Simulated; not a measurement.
Reactions of `[CH3][Al]([NH2])[Cl]`.

Gas-phase electronic energies from the program, PBE0-D4/def2-TZVP geometries. CCSD(T)/CBS is the MP2 limit (def2-TZVPP, def2-QZVPP) plus CCSD(T) − MP2 in def2-TZVPP, frozen cores. This one scheme is used for every species. DFT in def2-TZVPP. B3LYP here is the variant with VWN-RPA as its local correlation; programs differ in this. Elements past krypton have def2 core potentials. For Br, Sn outer-core shells are correlated without core-valence functions, which leaves a few kJ/mol of doubt a bond. Scalar relativity is left out up to krypton. Each species was taken in one conformer, which may not be the lowest. Close contacts that the SMILES don't draw, and that count in the energies: S···Al 2.50 Å in `C[Si](O)([AlH2])S`; Br···B 2.46 Å in `CBC(Cl)Br`; Cl···B 2.30 Å in `CBC(C)Cl`.

```json
{"reaction": "`[CH3][Al]([NH2])[Cl]` + `O[SiH2]F` → `[CH3][Al]([Cl])[SiH](O)F` + NH₃", "PBE0-D4 (kJ/mol)": "98", "B3LYP-D4 (kJ/mol)": "110"}
{"reaction": "`[CH3][Al]([NH2])[Cl]` + `[OH][Sn][OH]` → `C[O][Sn][OH]` + `[NH2][AlH][Cl]`", "PBE0-D4 (kJ/mol)": "105", "B3LYP-D4 (kJ/mol)": "99"}
{"reaction": "`[CH3][Al]([NH2])[Cl]` + `C[Si](O)([AlH2])S` → `[CH3][Al]([NH2])[AlH2]` + `C[Si](O)(S)Cl`", "PBE0-D4 (kJ/mol)": "69", "B3LYP-D4 (kJ/mol)": "66"}
{"reaction": "`[CH3][Al]([NH2])[Cl]` + `CCC(C)(C)S` → `[NH2][Al]([SH])[Cl]` + `CCC(C)(C)C`", "PBE0-D4 (kJ/mol)": "-105", "B3LYP-D4 (kJ/mol)": "-103"}
{"reaction": "`[CH3][Al]([NH2])[Cl]` + `CBC(Cl)Br` → `[NH2][Al]([Cl])[Br]` + `CBC(C)Cl`", "PBE0-D4 (kJ/mol)": "-168", "B3LYP-D4 (kJ/mol)": "-164"}
{"reaction": "`[CH3][Al]([NH2])[Cl]` + `CCBO` → `[CH3][Al]([Cl])[BH]O` + `CCN`", "PBE0-D4 (kJ/mol)": "198", "B3LYP-D4 (kJ/mol)": "206"}
{"reaction": "`[CH3][Al]([NH2])[Cl]` + `C[SiH](F)[SiH2]F` → `[CH3][Al]([NH2])[SiH2]F` + `C[SiH](F)Cl`", "PBE0-D4 (kJ/mol)": "47", "B3LYP-D4 (kJ/mol)": "51"}
{"reaction": "`[CH3][Al]([NH2])[Cl]` + H–F → `[NH2][Al]([F])[Cl]` + CH₄", "PBE0-D4 (kJ/mol)": "-172", "B3LYP-D4 (kJ/mol)": "-185"}
{"reaction": "`[CH3][Al]([NH2])[Cl]` + `[F][Al]([SH])[Cl]` → `[CH3][Al]([Cl])[Cl]` + `[NH2][Al]([F])[SH]`", "PBE0-D4 (kJ/mol)": "-2", "B3LYP-D4 (kJ/mol)": "-1"}
{"reaction": "`[CH3][Al]([NH2])[Cl]` + `[SiH3]CC1C[SiH2]1` → `[NH2][Al]([Cl])[CH2][SiH3]` + `CC1C[SiH2]1`", "PBE0-D4 (kJ/mol)": "-16", "B3LYP-D4 (kJ/mol)": "-15"}
```

(1) Give the CCSD(T)/CBS values in the same order. (Best estimate.)

Largest T1 diagnostic: 0.018, for `[OH][Sn][OH]`.

Answers

(1) The calculation gave: 115, 108, 63, -107, -171, 209, 49, -179, -1, -16 kJ/mol.

Wall-clock times of runs on species here (2 to 20 atoms): PBE0-D4/def2-TZVPP single point (31 runs), 0.15 to 6 s each on 2 to 4 threads, plus one NVIDIA H100 GPU for 2 of the runs; CCSD(T)/def2-QZVPP single point (4 runs), 0.75 to 24 s each on 2 threads, plus one NVIDIA H100 GPU for one of the runs; PBE0-D4/def2-TZVP relaxation (31 runs), 0.76 s to 3.3 min each on 2 to 4 threads, plus one NVIDIA H100 GPU for 2 of the runs; PBE0-D4/def2-TZVP vibrational analysis (22 runs), 1.2 s to 6 min each on 2 to 4 threads. They ran on various AMD EPYC, Arm Neoverse and Intel Xeon processors (where recorded). Some hosts and some GPUs were shared with other jobs. The program was a development build.
